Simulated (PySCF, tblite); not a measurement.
Isomers of CH7NO2Si2, one GFN2-xTB conformer each. Single-point energies are computed at PBE0/pcSseg-1 (PySCF, gas phase, no added dispersion term), electronic only.

Problem. Rank them by PBE0/pcSseg-1 energy, lowest first (kJ/mol).
A. `[NH2:1][C:2](=[O:3])[SiH2:4][O:5][SiH3:6]` with H–N1–C2–O3 180° and 0°, N1–C2–Si4–O5 2°, C2–Si4–O5–Si6 175°
B. `[NH2:1][SiH2:2][O:3][C:4](=[O:5])[SiH3:6]` with H–N1–Si2–O3 -176° and -36°, N1–Si2–O3–C4 -173°, Si2–O3–C4–O5 -1°

Solution. A (0.0), B (57.5).

As drawn, the lower has a C(=O)–N unit, which the higher lacks; the higher has a C(=O)–O unit, which the lower lacks. GFN2-xTB itself gives, in the same order: 0.0, 86.9. Both levels put the same isomer lowest.

Problem. Which frontier levels, dipoles and rotational constants go with these structures?

Solution. 
```tsv
SMILES	HOMO (eV, PBE0/pcSseg-1)	LUMO (eV)	dipole (D)	A, B, C (MHz)
NC(=O)[SiH2]O[SiH3]	-6.90	-0.18	4.00	5735, 1105, 947.1
N[SiH2]OC(=O)[SiH3]	-7.59	-0.65	2.75	5185, 1171, 978.3
```

Problem. What happens when harmonic zero-point energies from GFN2-xTB frequencies are added?

Solution. 
```json
{"SMILES": "NC(=O)[SiH2]O[SiH3]", "ZPE (kJ/mol)": "207.4", "electronic (kJ/mol)": "0.0", "with ZPE (kJ/mol)": "0.0"}
{"SMILES": "N[SiH2]OC(=O)[SiH3]", "ZPE (kJ/mol)": "206.5", "electronic (kJ/mol)": "57.5", "with ZPE (kJ/mol)": "56.6"}
```

The zero-point energies span 0.9 kJ/mol. The order is unchanged.

Wall time of the runs with 13 atoms in the input: PBE0/pcSseg-1 NMR shielding in PySCF (2 runs), 29 s each. They ran on one thread of Arm Neoverse N1. Each time covers all that its run computed. The hosts were shared with other jobs.
